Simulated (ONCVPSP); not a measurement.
## Np (Z = 93): one change to an ONCV potential, before and after

ONCVPSP 4.0.1 input, shortened (lines: element, Z, core and valence counts, functional; n l f; lmax; l rc ep ncon nbas qcut; lloc lpopt rc5 dvloc0; l nproj debl; icmod fcfact rcfact), PBE, scalar-relativistic:

```
  Np 93.00   13    5        4      upf
    1    0    2.00
    2    0    2.00
    2    1    6.00
    3    0    2.00
    3    1    6.00
    3    2   10.00
    4    0    2.00
    4    1    6.00
    4    2   10.00
    4    3   14.00
    5    0    2.00
    5    1    6.00
    5    2   10.00
    5    3    3.50
    6    0    2.00
    6    1    6.00
    6    2    1.50
    7    0    2.00
    3
    0    2.05    0.00    3    6    5.50
    1    1.95    0.00    4    9    4.20
    2    2.75    0.00    4    7    3.30
    3    1.25    0.00    4    7    9.30
    4    5    1.10    3.00
    0    2    0.60
    1    1    0.80
    2    2    0.60
    3    1    0.90
    1    0.75    0.00
```

Change: all radii but the core radius scaled by about 1.25 (s 2.56, p 2.44, d 3.44, f 1.56 bohr); local potential polynomial inside 1.38 bohr (lpopt 5, dvloc0 3 Ha).

Cutoffs: the cutoffs (Ha) at which the residual kinetic energy of the hardest occupied pseudo-wave falls to 1 and 0.1 mHa per electron; they do not see the model core or the augmentation charge, which bear on the density cutoff. Errors are all-electron minus pseudo energies relative to the spin-unpolarised reference configuration.

Predict the effect on cutoff, ghosts and configuration errors.

The potential gets softer (103 Ha and 129 Ha → 40 Ha and 58 Ha); the bound ghosts move from p, s to s; the lowest positive-energy flag moves from d at 57.9 eV to d at 239.0 eV. A larger radius leaves more room for a smooth pseudo-wave, so fewer plane waves are needed.

```tsv
quantity	base	changed
cutoff, loose	103 Ha	40 Ha
cutoff, tight	129 Ha	58 Ha
loose cutoff by channel	s 11 Ha, p 27 Ha, d 5.0 Ha, f 103 Ha	s 9.2 Ha, p 5.0 Ha, d 4.6 Ha, f 40 Ha
bound ghosts	s, p	s
GHOST(+) flags under 300 eV	d at 57.9 eV	d at 239.0 eV
tests with a reliable result	3 of 4	3 of 4
error for 5f4 6s2 6p6 6d1 7s1, meV [ΔE 5.50 eV]	-47	-9.1
error for 5f4 6s2 6p6 6d1 7s0, meV [ΔE 17.75 eV]	-46	-9.2
rms error of d²Exc/dni dnj with the model core, mHa	0.75	1.29
```

 A true bound ghost makes a file unfit for plane-wave use even where its test errors are small: the radial tests pick states by their node count and pass the ghost by.

Time and hardware: of two timed runs behind this, the shorter needed 6.3 s of wall time and the longer 7.2 s, on one thread (processor not recorded).
